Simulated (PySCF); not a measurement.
# A survey of $^{15}$N NMR shifts

Theory: structure optimised with PBE0-D3(BJ)/def2-SVP, σ from GIAO-PBE0/pcSseg-1, in PySCF 2.14.0 with density-fitted response routines (averaged over atoms made equivalent by symmetry, fast rotation or ring inversion, non-relativistic, gas phase, a single conformation).

Shieldings were converted by a linear fit to measured shifts: $^{15}$N (scatter 7.2 ppm rms vs CH3NO2, solution or neat liquid). A few per cent of atoms miss by over 2 rms, more outside the fitted compound classes.

Problem. Give the $^{15}$N shifts of `[GeH3][O][SiH]1N[SiH2]N[SiH2]N1`, `CCN[SiH2]OC(C)C`, `CN1CCCCc2ccccc21`, `N#C/C=C/c1ccccc1`.

Solution. 
```csv
compound,environment,δ (ppm)
[GeH3:1][O:2][SiH:3]1[NH:4][SiH2:5][NH:6][SiH2:7][NH:8]1,"N4/8: nitrogen bonded to 2 Si, H, in a 6-membered ring (×2)",-350.7
[GeH3:1][O:2][SiH:3]1[NH:4][SiH2:5][NH:6][SiH2:7][NH:8]1,"N6: nitrogen bonded to 2 Si, H, in a 6-membered ring",-372.9
CCN[SiH2]OC(C)C,"nitrogen bonded to C, Si, H",-337.8
CN1CCCCc2ccccc21,aniline-type nitrogen,-330.8
N#C/C=C/c1ccccc1,nitrile nitrogen,-94.2
```

Relativistic effects, spin–orbit coupling among them, are left out; they matter for the fourth-row atoms present and their neighbours.

Timing: 4 timed runs behind this (PBE0/pcSseg-1 NMR shielding; inputs of 17 to 27 atoms) took 30 s to 1.7 min of wall time each, on 1 to 2 threads of various AMD EPYC and Arm Neoverse processors (where recorded). Some hosts were shared, so the times are rough.
